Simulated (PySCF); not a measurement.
## Four-centre ligand exchange

Start structure (CH₈AlNO, closed shell), relaxed at PBE0-D4/def2-TZVP:

```tsv
atom	x (Å)	y (Å)	z (Å)
Al1	0.3747	-0.0512	-0.4354
N2	1.8367	0.3568	0.4695
C3	-0.8799	-1.4003	0.1928
O4	0.2013	0.7743	-1.9145
H5	-0.6321	1.9199	1.1274
H6	-1.3258	1.8856	0.8467
H7	2.1120	-0.0636	1.3409
H8	2.5352	1.0119	0.1585
H9	-0.7805	-1.5731	1.2679
H10	-0.7153	-2.3602	-0.3065
H11	-1.9172	-1.1138	-0.0024
H12	-0.5338	0.6386	-2.5081
```

The step: CH₆AlNO ([CH3][Al]([NH2])[OH]) + H₂ → CH₅AlO ([CH3][AlH][OH]) + NH₃ (still joined by a long Al–N bond); bonds formed: Al1–H6, N2–H5; bonds broken: H5–H6; bonds weakened to dative contacts: Al1–N2. Program: PySCF 2.14 with density fitting (its default auxiliary sets; JK sets also for MP2 and CCSD(T)). Basis: def2-TZVPP and def2-QZVPP. Cores are frozen in the correlated methods. Extrapolation: Hartree–Fock as exp(−7.88 √X), correlation as X^−2.97. Energies below are by CCSD(T) at an estimated basis limit (MP2 extrapolated from triple and quadruple zeta, plus CCSD(T) − MP2 in triple zeta).

(1) What are the electronic barrier and the energy of the step, from the start structure to the end structure? (An estimate is asked for; the value comes from the calculation.)

No T1 diagnostic of these runs exceeds 0.012.

Answers

(1) Computed: Barrier 95.3 kJ/mol; step energy -33.6 kJ/mol (downhill); reverse barrier, their difference, 129.0 kJ/mol. Barrier and step energy count from the start structure, the reverse barrier from the end structure.

The saddle point: One imaginary mode of 1233i cm⁻¹.
```csv
pair,start (Å),saddle (Å),end (Å)
Al1–H6,2.88,1.83,1.61
N2–H5,3.00,1.38,1.01
Al1–N2,1.77,1.89,2.05
H5–H6,0.75,1.02,2.88
```

Zero-point energy (harmonic, PBE0-D4): ZPE is 228.1 kJ/mol at the start and 234.2 kJ/mol at the saddle, so the barrier goes from 95.3 to 101.4 kJ/mol.

Labels in which every atom is bracketed show which atoms are joined, not bond orders.

For scale, one of the runs: CCSD(T)/def2-TZVPP, 247 basis functions, launched by `OMP_NUM_THREADS=4 python run.py`. Time: 18 min of wall clock on 4 CPU threads of an Arm Neoverse V1; the host was shared. Peak host memory: 4.9 GiB.
